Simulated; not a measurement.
The numbers below are computed, except where a source is named.
Neutral actinium, 89 electrons, occupied as [Rn] 6d1 7s2 (the NIST ground configuration).

Code: a radial shooting solver on a logarithmic mesh with Libxc functionals. Model: Dirac Kohn-Sham, LDA (Slater exchange, Perdew-Wang correlation), spin-unpolarised, spherical densities, point nucleus; open shells are shared between the two j in proportion to 2j + 1.

Energy parts (eV):
part                       energy
total                  -701316.40
kinetic                 845652.81
electron-nucleus      -1798670.75
Hartree                 263600.21
exchange-correlation    -11898.66

Orbitals (lengths in bohr, moments of r in powers of bohr; r(max) is where P^2 peaks):
orbital  occ.  eigenvalue (eV)       <r^4>   <1/r>    r(max)
1s1/2       2        -106810.9   2.332e-07   116.0  0.008608
2s1/2       2        -19697.98  0.00003220   29.09   0.05103
2p1/2       2        -18974.90  0.00001860   29.00   0.03672
2p3/2       4        -15726.85  0.00003337   21.93   0.04528
3s1/2       2        -4910.397    0.001150   10.61    0.1439
3p1/2       2        -4582.154   0.0009814   10.51    0.1334
3p3/2       4        -3840.587    0.001504   8.645    0.1505
3d3/2       4        -3313.987   0.0009610   8.550    0.1160
3d5/2       6        -3160.962    0.001088   8.162    0.1206
4s1/2       2        -1218.840     0.02386   4.540    0.3209
4p1/2       2        -1072.709     0.02453   4.429    0.3172
4p3/2       4        -882.4811     0.03644   3.782    0.3510
4d3/2       4        -647.7389     0.03918   3.600    0.3394
4d5/2       6        -612.4860     0.04381   3.463    0.3492
4f5/2       6        -304.5360     0.05062   3.180    0.2996
4f7/2       8        -295.6561     0.05350   3.129    0.3039
5s1/2       2        -261.6281      0.4592   1.987    0.6745
5p1/2       2        -206.5309      0.5662   1.873    0.6970
5p3/2       4        -163.5657      0.8544   1.635    0.7699
5d3/2       4         -83.4228       1.582   1.404    0.8443
5d5/2       6         -77.2191       1.795   1.353    0.8692
6s1/2       2         -40.5806       11.81  0.8275     1.462
6p1/2       2         -25.2787       20.19  0.7257     1.609
6p3/2       4         -18.4849       34.07  0.6287     1.808
7s1/2       2          -4.0842       671.5  0.2915     3.727
6d3/2     0.4          -2.6055       372.5  0.3778     2.599
6d5/2     0.6          -2.2232       475.6  0.3563     2.730
7p1/2       0          -1.6517        2078  0.2217     4.734
7p3/2       0          -1.1288        3632  0.1924     5.436

The highest occupied level is 6d5/2 at -2.223 eV. The density falls to 0.001 e/bohr^3 at r = 5.53 bohr. Summed over all electrons, <r^2> = 110.7 bohr^2, which gives a Langevin (diamagnetic) susceptibility term of -87.7 x 10^-6 cm^3/mol.

Cost: the run behind this took 0.21 s on one thread (processor not recorded).
